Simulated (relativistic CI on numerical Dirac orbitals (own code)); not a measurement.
# Sensitivity of the levels of Sg⁷⁺ to α and to the nuclear radius

Calculated at this level of theory: Dirac-Coulomb-Breit CI, separate exchange-only KLI orbitals for each configuration, derivatives by finite differences, unscaled Slater integrals, QED left out (own radial code, finite nucleus).

CI space (outside the closed core [Xe] 4f14 5d10 6s2): 5f¹³6p⁶, 5f¹⁴6p⁵, 5f¹³6p⁵6d, 5f¹²6p⁶6d, 5f¹⁴6p⁴6d, 5f¹²6p⁶7s, 5f¹⁴6p⁴7s, 5f¹³6p⁵6f. Levels of other configurations are missing.

With x = (α/α₀)² − 1 an excitation energy changes as ω = ω₀ + qx; K = 2q/ω₀ is the relative enhancement. Terms are leading LS components, so labels can repeat. The field-shift factor is F = δν/δ⟨r²⟩ for the transition from the lowest level.

Lowest level 5f¹³6p⁶ ²F°7/2.

```
           Level  ω₀ (cm⁻¹)  q (cm⁻¹)  F (GHz/fm²)
  5f¹⁴6p⁵ ²P°3/2      23363    142500        -95.6
  5f¹³6p⁶ ²F°5/2      29174     23530         14.6
  5f¹⁴6p⁵ ²P°1/2     253619    561100         -649
 5f¹³6p⁵6d ⁴D7/2     282377      4630         98.4
 5f¹²6p⁶6d ⁴F9/2     283597   -119100          184
 5f¹³6p⁵6d ⁴D7/2     286690    -44580          133
 5f¹³6p⁵6d ⁴D5/2     290061    -32230          126
 5f¹³6p⁵6d ⁴G9/2     290823    -37280          128
5f¹²6p⁶6d ⁴G11/2     292084    -87730          165
 5f¹³6p⁵6d ²P3/2     292649     26050         88.8
 5f¹³6p⁵6d ⁴P5/2     292897    -13150          124
5f¹²6p⁶6d ²K15/2     293173   -133600          193
 5f¹³6p⁵6d ²G7/2     293420     -6903          109
```

At this charge configurations can still be misplaced by up to about 7 % of their energy. Levels and lines within the n = 5 or 6 shells can be off by up to 10 % or somewhat more, and those that change n by about 2 %, since core polarisation is missing. Levels that differ in their count of f electrons can be misplaced by several ten thousand cm⁻¹, since the correlation energy of f electrons is missing or only estimated; rates across such gaps can be off by orders of magnitude.

(1) Which transition from the lowest level has the largest |K|?

## Answers

(1) 5f¹⁴6p⁵ ²P°3/2 at 23363 cm⁻¹, K = 12.2.
